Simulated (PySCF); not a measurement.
# Spinor energies of Np⁵⁶⁺ (neptunium, charge +56)

Start: [Kr] 4d1; 4d3/2 filled at m_j = +3/2. Calculated with PySCF 2.14 in an uncontracted even-tempered set (16 s from 9.2 bohr⁻², ratio 2.8; 14 p from 12 bohr⁻², ratio 2.8; 9 d from 12 bohr⁻², ratio 2.8; 3 f from 43 bohr⁻², ratio 3): generalised Hartree-Fock with the X2C-1e Hamiltonian and a Gaussian nucleus; one run each with spin-orbit coupling (SO) switched off, then screened by Boettger's factors.

```tsv
spinor shell	electrons	ε, spin-free (eV)	ε, screened SO (eV)	weight of nominal j (screened SO)	rms radius, screened SO (bohr)
1s1/2	2	-122579.0	-122491.9	1.000	0.0150
2s1/2	2	-25741.2	-25712.0	1.000	0.0608
2p1/2	2	-21909.8	-24898.9	1.000	0.0509
2p3/2	4	-21909.8	-20850.8	1.000	0.0605
3s1/2	2	-8823.9	-8813.1	1.000	0.154
3p1/2	2	-7737.1	-8453.9	1.000	0.146
3p3/2	4	-7737.1	-7472.8	1.000	0.164
3d3/2	4	-6811.6	-6927.5	1.000	0.141
3d5/2	6	-6811.6	-6725.8	1.000	0.146
4s1/2	2	-4117.1	-4113.1	1.000	0.322
4p1/2	2	-3722.1	-3960.1	1.000	0.314
4p3/2	4	-3722.1	-3633.0	1.000	0.340
4d3/2	1	-3376.0	-3414.3	1.000	0.324
```

```csv
quantity,spin-free,screened SO
E (hartree),-26285.73381,-26378.72539
M_J,3/2,3/2
⟨J²⟩,4.156,3.750
⟨L²⟩,6.001,6.228
⟨S²⟩,0.750,0.978
```

Each row is a mean over spinors that exchange with the open shell spreads.

Breit and QED terms are absent; they matter most for the inner s and p1/2 levels.

Densities and radii are taken from the X2C orbitals without a picture-change correction, which distorts them close to the nucleus.

Without spin-orbit coupling the j labels of p, d and f shells carry no meaning; the spin-free column gives the mean over the occupied spinors of each nl shell, and its ⟨J²⟩ belongs to a mixture of degenerate components.
